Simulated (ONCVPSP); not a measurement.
**Potentials for Fm compared**

Generated with ld1.x 7.5 (TM, RRKJ, ultrasoft, PAW), atompaw 4.2 or ONCVPSP 4.0.1. The cutoff is in Ry: for ld1.x and atompaw files where the sum of valence levels is converged to 10 mRy in a Bessel basis, for ONCV files where the hardest occupied wave has 1 mHa per electron of residual kinetic energy. The error is the largest all-electron minus pseudo excitation energy over each file’s own four to seven test configurations (ionisations up to +4, promotions, holes and added fractions of an electron), all of which were solved. The labels leave out finer settings (local radius, basis sizes, second energies), which also bear on the numbers. Spin-polarised tests are not counted. The rows are a selection from randomly drawn settings: files with unsolved tests, undetermined cutoffs or missed reference levels are left out.

A true bound ghost makes a file unfit for plane-wave use even where its test errors are small: the radial tests pick states by their node count and pass the ghost by.

| potential | cutoff (Ry) | largest error (meV) | bound ghosts |
| --- | --- | --- | --- |
| ONCV, PBE, scalar-relativistic, rc 2.05/1.65/0.75/1.35 (spdf), local smoothed, core correction yes, reference 5d10 5f11 6s2 6p6, qcut 7.7/6/13.5/11.9, projectors 2/2/2/2 | 195 | -50 | s, p |
| ONCV, PBE, scalar-relativistic, rc 1.35/1.65/1.35/1.35 (spdf), local d, core correction yes, reference 5f12 6s2 6p6, qcut 5.2/5/7.1/10.8, projectors 2/2/0/2 | 165 | +62 | none |
| ONCV, PBEsol, scalar-relativistic, rc 2.25/2.55/3.05 (spd), local smoothed, core correction yes, reference 6s2 6p6 6d1 7s1.75 7p0.25, qcut 6.3/5/5, projectors 2/2/2 | 24 | -384 | none |
| ONCV, PBE, scalar-relativistic, rc 2.05/1.65/1.80/1.35 (spdf), local smoothed, core correction yes, reference 5f12 6s2 6p6 7s1.75, qcut 4.5/5.9/6.4/14.8, projectors 2/2/2/2 | 148 | +73 | none |
| ONCV, PBEsol, scalar-relativistic, rc 2.30/2.25/2.40/1.00 (spdf), local smoothed, core correction yes, reference 5f12 6s2 6p6 7s1.5, qcut 4.1/7.5/4.1/10.3, projectors 2/1/3/1 | 500 | -24 | s, p |

Fill in the row for Fm: ONCV, LDA (Perdew-Wang 92), fully relativistic, rc 2.15/2.50/2.60/1.10 (spdf), local smoothed, core correction yes, reference 5f12 6s2 6p6 7s1 7p1, qcut 5.6/5.9/3.4/16.5, projectors 2/2/2/2.

cutoff 185 Ry, largest error +19 meV, bound ghosts: s, p3/2, d5/2, p1/2, d3/2.

Timing: 6 timed runs behind this took 4.5 to 10 s of wall time each (median 8.5 s), on one thread (processor not recorded).
